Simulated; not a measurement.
Reaction (substitution at a C–C bond): `CC(O)O` + `CS[SiH](O)F` → `CO[SiH](F)SC` + `OCO`

Isolated molecules relaxed with PBE0-D4/def2-TZVP; ΔE leaves out vibrations. CCSD(T)/CBS adds triple-zeta CCSD(T) − MP2 to the extrapolated MP2 energy (def2 sets, frozen cores). This one scheme is used for every species. DFT in def2-TZVPP. B3LYP here is the variant with VWN-RPA as its local correlation; programs differ in this. One conformer a species, not always the lowest.

```json
{"level": "PBE-D4", "ΔE (kcal/mol)": "17.5", "difference from CCSD(T)/CBS": "-1.2"}
{"level": "r2SCAN-D4", "ΔE (kcal/mol)": "18.6", "difference from CCSD(T)/CBS": "-0.1"}
{"level": "PBE0-D4", "ΔE (kcal/mol)": "18.0", "difference from CCSD(T)/CBS": "-0.7"}
{"level": "B3LYP-D4", "ΔE (kcal/mol)": "16.2", "difference from CCSD(T)/CBS": "-2.5"}
{"level": "ωB97X-V", "ΔE (kcal/mol)": "17.4", "difference from CCSD(T)/CBS": "-1.3"}
{"level": "ωB97M-V", "ΔE (kcal/mol)": "18.3", "difference from CCSD(T)/CBS": "-0.4"}
{"level": "B2PLYP", "ΔE (kcal/mol)": "17.5", "difference from CCSD(T)/CBS": "-1.2"}
{"level": "PBE", "ΔE (kcal/mol)": "17.8", "difference from CCSD(T)/CBS": "-0.9"}
{"level": "r2SCAN", "ΔE (kcal/mol)": "18.7", "difference from CCSD(T)/CBS": "0.0"}
{"level": "PBE0", "ΔE (kcal/mol)": "18.2", "difference from CCSD(T)/CBS": "-0.5"}
{"level": "B3LYP", "ΔE (kcal/mol)": "16.6", "difference from CCSD(T)/CBS": "-2.1"}
{"level": "HF/def2-TZVPP", "ΔE (kcal/mol)": "15.7", "difference from CCSD(T)/CBS": "-3.0"}
{"level": "MP2/def2-TZVPP", "ΔE (kcal/mol)": "19.3", "difference from CCSD(T)/CBS": "0.6"}
{"level": "SCS-MP2/def2-TZVPP", "ΔE (kcal/mol)": "17.8", "difference from CCSD(T)/CBS": "-0.9"}
{"level": "CCSD/def2-TZVPP", "ΔE (kcal/mol)": "18.0", "difference from CCSD(T)/CBS": "-0.7"}
{"level": "CCSD(T)/def2-TZVPP", "ΔE (kcal/mol)": "18.2", "difference from CCSD(T)/CBS": "-0.5"}
{"level": "HF/def2-QZVPP", "ΔE (kcal/mol)": "15.6", "difference from CCSD(T)/CBS": "-3.1"}
{"level": "MP2/def2-QZVPP", "ΔE (kcal/mol)": "19.5", "difference from CCSD(T)/CBS": "0.8"}
{"level": "SCS-MP2/def2-QZVPP", "ΔE (kcal/mol)": "18.1", "difference from CCSD(T)/CBS": "-0.6"}
{"level": "HF/CBS(def2)", "ΔE (kcal/mol)": "15.6", "difference from CCSD(T)/CBS": "-3.1"}
{"level": "MP2/CBS(def2)", "ΔE (kcal/mol)": "19.8", "difference from CCSD(T)/CBS": "1.1"}
{"level": "CCSD/CBS(def2)", "ΔE (kcal/mol)": "18.5", "difference from CCSD(T)/CBS": "-0.2"}
{"level": "CCSD(T)/CBS", "ΔE (kcal/mol)": "18.7", "difference from CCSD(T)/CBS": "0"}
```

Largest T1 diagnostic among the species: 0.011.

In def2-TZVPP, CCSD(T) changes the Hartree–Fock value by +2.5 kcal/mol (the triples alone add +0.2 kcal/mol) and MP2 changes it by +3.6 kcal/mol.

CCSD(T)/CBS has its own doubt, a few kJ/mol and more with outer-core shells, so smaller differences from it don't rank the levels.

Wall-clock times of runs on species here (7 to 13 atoms): PBE-D4/def2-TZVPP single point (4 runs), 1.1 to 3.8 s each on 2 to 4 threads, plus one NVIDIA H100 GPU for one of the runs; CCSD(T)/def2-QZVPP single point, 3.1 s on one NVIDIA H100 GPU, with 2 threads; B3LYP-D4/def2-TZVPP single point (4 runs), 1.3 to 4.6 s each on 2 to 4 threads, plus one NVIDIA H100 GPU for one of the runs; B97M-V/def2-TZVPP single point, 10 s on 2 threads; PBE0-D4/def2-TZVP relaxation (4 runs), 6 to 39 s each on 2 to 4 threads, plus one NVIDIA H100 GPU for one of the runs; PBE0-D4/def2-TZVP vibrational analysis, 2 min on 2 threads. They ran on AMD EPYC 7R13 or Arm Neoverse V1. The hosts and some GPUs were shared, so the times are rough. The program was a development build.
